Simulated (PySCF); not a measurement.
**Electron correlation in Po⁵⁵⁺ (polonium, charge +55)**

[Ar] 3d10 4s1, 2S determinant. Calculation: PySCF 2.14, in an uncontracted even-tempered set (18 s from 7.7 bohr⁻², ratio 2.5; 14 p from 10 bohr⁻², ratio 2.5; 7 d from 18 bohr⁻², ratio 2.5; 4 f from 45 bohr⁻², ratio 2.7; 4 g from 67 bohr⁻², ratio 2.7); the spin-free X2C one-electron Hamiltonian (Gaussian nucleus). Frozen: [Ne]; 19 electrons correlated; the 27 highest virtual orbitals of each spin left out.

MP2 pair energies summed by pair of shells (mhartree):

| pair | energy | share (%) |
| --- | --- | --- |
| 3d-3d | -424.34 | 48.0 |
| 3p-3d | -232.60 | 26.3 |
| 3p-3p | -67.83 | 7.7 |
| 3s-3d | -52.95 | 6.0 |
| 3d-4s | -52.64 | 6.0 |
| 3s-3p | -30.49 | 3.5 |
| 3p-4s | -15.52 | 1.8 |
| 3s-3s | -4.84 | 0.5 |
| 3s-4s | -2.41 | 0.3 |

Total MP2 correlation energy: -883.62 mhartree.

At this charge the one-electron X2C treatment keeps the bare 1/r₁₂, with no two-electron picture change or Breit term. The effect here is smaller than on the frozen 1s shell; and a scalar Hamiltonian misses the large spin-orbit splitting of the p shells.
